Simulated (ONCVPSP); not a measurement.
## Scattering properties, ONCV potential for Ba (Z = 56)

barium (Ba), optimised norm-conserving Vanderbilt (ONCV), made with ONCVPSP 4.0.1 (PBEsol, scalar-relativistic). Core [Xe], reference 6s1.5 (charge +0.5). Waves: 6s: rc 3.55 bohr, ncon 3, nbas 7, qcut 1.7 1/bohr, 3 projectors, debl 3.3 Ha; p scattering state at 0.13 Ha: rc 3.55 bohr, ncon 3, nbas 6, qcut 2.6 1/bohr, 3 projectors, debl 3.6 Ha; d scattering state at 0.04 Ha: rc 3.50 bohr, ncon 5, nbas 10, qcut 2.9 1/bohr, 1 projector. Local part: polynomial inside 3.50 bohr (lpopt 5, dvloc0 0 Ha). Core correction: polynomial model core, fcfact 0.55.

In the p channel the program set the typed energies aside and used 0.050, 3.650, 7.250 Ha. In the d channel the program set the typed energies aside and used -0.163 Ha.

The phase is arctan(r·R′/R) of the radial function R(r), unwrapped; energies in Ha, scanned from -2 to 5 Ha. A pole is an energy at which the radial function vanishes at the test radius. The pseudo phase is shifted by a multiple of π to meet the all-electron one at the reference energy, and phase errors are pseudo minus all-electron; the curves can meet again beyond the range given. Levels narrower than the energy grid can be missing from the lists of poles.

Task: For each channel, where are the poles, and over which energies does the pseudopotential scatter like the atom?

Result:

| channel | radius (bohr) | reference energy (Ha) | poles, all-electron | poles, pseudo | unbroken range about the reference energy with phases within 0.05 rad | phase error 1 Ha above the reference energy (rad) |
| --- | --- | --- | --- | --- | --- | --- |
| s | 3.61 | -0.20 | -1.32, 0.65, 3.31 | 0.72, 3.32, 4.52 | -1.2 to 1.2 | +0.023 |
| p | 3.61 | 0.05 | -0.74, 1.09, 3.85 | 0.78, 3.84 | -0.2 to 0.3 | -0.116 |
| d | 3.54 | -0.16 | 0.10, 2.01, 4.98 | 0.10, 2.12, 4.79 | below 0.5 | +0.377 |

Note: no bound ghost flagged; GHOST(+) flagged for s at 123.9 eV, p at 168.3 eV, s at 228.9 eV, s at 415.5 eV.

Phases in the p channel:

| E (Ha) | all-electron | pseudo |
| --- | --- | --- |
| -1.98 | 1.388 | -1.739 |
| -1.62 | 1.356 | -1.761 |
| -1.26 | 1.293 | -1.792 |
| -0.90 | 0.822 | -1.843 |
| -0.54 | -1.829 | -1.946 |
| -0.18 | -2.232 | -2.284 |
| 0.18 | -3.940 | -3.969 |
| 0.54 | -4.515 | -4.584 |
| 0.90 | -4.663 | -4.760 |
| 1.26 | -4.751 | -4.915 |
| 1.62 | -4.848 | -5.314 |
| 1.98 | -5.093 | -7.052 |
| 2.34 | -7.048 | -7.573 |
| 2.70 | -7.645 | -7.705 |
| 3.06 | -7.757 | -7.769 |
| 3.42 | -7.810 | -7.812 |
| 3.78 | -7.847 | -7.848 |
| 4.14 | -7.881 | -7.887 |
| 4.50 | -7.920 | -7.952 |
| 4.86 | -7.982 | -8.195 |

Run time: the ONCVPSP run behind this took 4.6 s on one thread (processor not recorded).
